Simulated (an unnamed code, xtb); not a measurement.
**Relative energy of two isomers of C5H6NOP**

Structure X: `COC1=NC=CP=C1`, a singlet. Structure Y: `CC(=O)C1=CP=CN1`, a singlet. Both are isolated molecules in the gas phase, relaxed with PBE0-D3(BJ)/def2-SVP; the shapes shown needn't be the lowest conformers.

X (Å):

```xyz
14

C    -1.0263    1.8945    1.8744
C     0.2528    0.1225    0.9952
C     0.5012   -0.7471   -0.0822
C     2.3845   -1.6817    1.5109
C     1.9060   -0.7079    2.3766
N     0.9075    0.1425    2.1441
O    -0.7399    1.0003    0.8198
P     1.7262   -1.9515   -0.0751
H    -1.3123    1.3549    2.7899
H    -1.8604    2.5146    1.5239
H    -0.1564    2.5258    2.1110
H    -0.1343   -0.6315   -0.9647
H     3.2161   -2.3084    1.8452
H     2.3786   -0.6027    3.3625
```

Y (Å):

```json
{"atom": "C", "x (Å)": "2.2363", "y (Å)": "0.3612", "z (Å)": "-1.7597"}
{"atom": "C", "x (Å)": "1.1155", "y (Å)": "1.1505", "z (Å)": "-1.1439"}
{"atom": "C", "x (Å)": "0.8525", "y (Å)": "0.9728", "z (Å)": "0.2947"}
{"atom": "C", "x (Å)": "1.4586", "y (Å)": "0.1834", "z (Å)": "1.2550"}
{"atom": "C", "x (Å)": "-0.3858", "y (Å)": "1.5205", "z (Å)": "2.1322"}
{"atom": "N", "x (Å)": "-0.1730", "y (Å)": "1.7059", "z (Å)": "0.8193"}
{"atom": "O", "x (Å)": "0.4266", "y (Å)": "1.9217", "z (Å)": "-1.7863"}
{"atom": "P", "x (Å)": "0.7158", "y (Å)": "0.3757", "z (Å)": "2.8428"}
{"atom": "H", "x (Å)": "2.3043", "y (Å)": "0.6037", "z (Å)": "-2.8268"}
{"atom": "H", "x (Å)": "2.0605", "y (Å)": "-0.7183", "z (Å)": "-1.6345"}
{"atom": "H", "x (Å)": "3.1905", "y (Å)": "0.5963", "z (Å)": "-1.2635"}
{"atom": "H", "x (Å)": "2.2986", "y (Å)": "-0.4766", "z (Å)": "1.0374"}
{"atom": "H", "x (Å)": "-1.1894", "y (Å)": "2.0732", "z (Å)": "2.6206"}
{"atom": "H", "x (Å)": "-0.6934", "y (Å)": "2.3257", "z (Å)": "0.2019"}
```

Problem. Estimate which is lower in electronic energy at CCSD(T)/def2-SVP + ΔMP2/def2-TZVPP, and by roughly how much.

Solution. The CCSD(T)/def2-SVP + ΔMP2/def2-TZVPP calculation puts structure Y lower, by 0.709 eV.

Level by level:

```json
{"level": "GFN2-xTB", "geometry": "GFN2-xTB", "E(Y) − E(X) (eV)": "−0.229", "departure from the last row (eV)": "+0.480", "job, with rough time for the two": "optimisation"}
{"level": "HF/STO-3G", "geometry": "GFN2-xTB", "E(Y) − E(X) (eV)": "+0.153", "departure from the last row (eV)": "+0.862", "job, with rough time for the two": "single point, 0.46 s"}
{"level": "r2SCAN-D4/def2-SVP", "geometry": "GFN2-xTB", "E(Y) − E(X) (eV)": "−0.781", "departure from the last row (eV)": "−0.072", "job, with rough time for the two": "single point, 4.2 s"}
{"level": "PBE0-D3(BJ)/def2-SVP", "geometry": "PBE0-D3(BJ)/def2-SVP", "E(Y) − E(X) (eV)": "−0.787", "departure from the last row (eV)": "−0.079", "job, with rough time for the two": "optimisation, 33 s"}
{"level": "HF/def2-SVP", "geometry": "PBE0-D3(BJ)/def2-SVP", "E(Y) − E(X) (eV)": "−0.554", "departure from the last row (eV)": "+0.155", "job, with rough time for the two": "part of the CCSD(T) run"}
{"level": "MP2/def2-SVP", "geometry": "PBE0-D3(BJ)/def2-SVP", "E(Y) − E(X) (eV)": "−0.911", "departure from the last row (eV)": "−0.203", "job, with rough time for the two": "part of the CCSD(T) run"}
{"level": "CCSD(T)/def2-SVP", "geometry": "PBE0-D3(BJ)/def2-SVP", "E(Y) − E(X) (eV)": "−0.797", "departure from the last row (eV)": "−0.088", "job, with rough time for the two": "single point"}
{"level": "CCSD(T)/def2-SVP + ΔMP2/def2-TZVPP", "geometry": "PBE0-D3(BJ)/def2-SVP", "E(Y) − E(X) (eV)": "−0.709", "departure from the last row (eV)": "", "job, with rough time for the two": "single point, 95 s"}
```

As drawn, Y has 1 C–C, 1 C=O, 1 C–N, 1 N–H in place of 2 C–O, 1 C=N, 1 C–H. Structure X has a 6-membered ring, Y a 5-membered ring.

HF/STO-3G puts the two in the other order. The largest departure from CCSD(T)/def2-SVP + ΔMP2/def2-TZVPP is that of HF/STO-3G, 0.862 eV. The last row adds to CCSD(T) the change of the MP2 difference between the two basis sets, here +0.088 eV.

With thermal terms from frequencies at re-optimised GFN2-xTB minima (ideal gas, soft modes damped towards free rotors, one conformer each, 298.15 K, 1 atm): on the last row, ΔE + ΔZPE = −0.694, ΔH = −0.690, ΔG = −0.703 eV.

The correlated steps freeze 12 core orbitals. Codes used: unnamed code, xtb 6.7.1; the last row on 4 threads of Arm Neoverse V1 on a shared host.

Wall-clock times with 14 atoms in the input: unnamed code (10 runs), 0.22 to 36 s each. They ran on 4 threads of Arm Neoverse V1. Each time covers all that its run computed. The machines were shared, so the times are rough. The unnamed code was a development build.
